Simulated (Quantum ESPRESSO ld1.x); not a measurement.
The protactinium ion Pa7+, configuration [Hg] 6p4. All-electron calculation, scalar-relativistic Kohn-Sham, LDA (Slater exchange, VWN5 correlation), spin-polarised, spherical densities, point nucleus; open shells are filled with parallel spins first. Program: ld1.x of Quantum ESPRESSO 7.5.

Normalised radial functions P(r) = r R(r), r in bohr:

```
   r/bohr * 5d up, o 6s down, + 6p up (the largest magnitude, 1.2, reaches the edge; | marks zero, & curves that meet)
 0.001523                             & o
 0.002032                             & o
  0.00271                             &  o
 0.003614                             &  o
 0.004859                             *+ o
 0.006481                             *+ o
 0.008644                             *+ o
  0.01153                             * &
   0.0155                             o* +
  0.02067                           o |*  +
  0.02757                         o   | * +
  0.03678                        o    |   &
  0.04905                          o  | +    *
  0.06595                            +o         *
  0.08796                        +    |    o     *
   0.1173                       +     |     o *
   0.1565                           + * o
   0.2104                   *  o      |    +
   0.2806              *      o       |       +
   0.3742                     *       |o+
   0.4991                    +        |        *  o
   0.6657                  +          |        o              *
   0.8951                     o       +                          *
    1.194       o                     |               + *
    1.592        o                    |       *            +
    2.124                   o         | *            +
    2.855                          o  *    +
    3.808                             &+
    5.079                             &
```

5d up: eigenvalue -178.37 eV, 2 radial nodes at r = 0.158, 0.435 bohr, <r> = 0.894 bohr, 90 % of the charge inside 1.30 bohr. 6s down: eigenvalue -123.20 eV, 5 radial nodes at r = 0.0157, 0.0643, 0.165, 0.364, 0.791 bohr, <r> = 1.41 bohr, 90 % of the charge inside 1.98 bohr. 6p up: eigenvalue -97.131 eV, 4 radial nodes at r = 0.0604, 0.172, 0.396, 0.894 bohr, <r> = 1.64 bohr, 90 % of the charge inside 2.30 bohr.

Timing: the calculation behind this took 0.9 s of wall time on one thread (processor not recorded).
